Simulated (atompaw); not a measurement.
neptunium: PAW (atompaw) pseudisation with PBEsol, scalar-relativistic reference atom.

```json
{
 "Element": "neptunium (Np)",
 "Generator": "atompaw 4.2.0.5",
 "Type": "PAW",
 "Functional": "PBEsol",
 "Relativity": "scalar-relativistic",
 "Frozen core": "[Xe] 4f14 5d10",
 "Valence charge": "15",
 "Reference configuration": "5f5 6s2 6p6 6d0 7s2 7p0",
 "Partial waves": "6s (bound): rc 2.50 bohr; 7s (bound): rc 3.00 bohr; 6p (bound): rc 3.00 bohr; 7p (bound, empty): rc 3.00 bohr; 6d (bound, empty): rc 3.00 bohr; 6d channel at 2.9 Ry: rc 3.00 bohr; 5f (bound): rc 1.25 bohr; 5f channel at 1.6 Ry: rc 3.00 bohr",
 "Local potential": "vpsmatchnc scheme with l = 4 at -0.5 Ry, radius 2.15 bohr",
 "Core correction": "smooth core density matched at 2.00 bohr",
 "Augmentation charge": "besselshape compensation charge, radius 2.90 bohr; PAW radius 3.00 bohr; waves and projectors: modrrkj vanderbiltortho"
}
```

Calculated quality:

```json
{
  "Cutoffs needed": "80 Ry and 140 Ry (the cutoffs (Ry, on a coarse ladder) from which the occupation-weighted sum of valence levels, in a spherical-Bessel basis at the reference potential, stays within 10 and 1 mRy of its value at 400 Ry)",
  "Ghost test": "ghost states, extra bound levels that the all-electron valence spectrum of the same l lacks: s at -124.7 eV, p at -51.4 eV; a true bound ghost makes a file unfit for plane-wave use (spherical-Bessel basis up to 400 Ry, 20 bohr box)",
  "Lowest eigenvalue of the overlap operator": "0.44 (s channel)",
  "Overlap eigenvalues printed by atompaw (projector basis)": "0.757, 1.83, 3.12, 6.74, 32.7, 79, 255, 6e+04",
  "Share of each valence orbital outside the PAW sphere": "6s 0 %, 7s 79 %, 6p 4 %, 7p 96 %, 6d 57 %, 5f 6 %"
}
```

Generation and tests took about 39 s on one core of a shared server CPU.
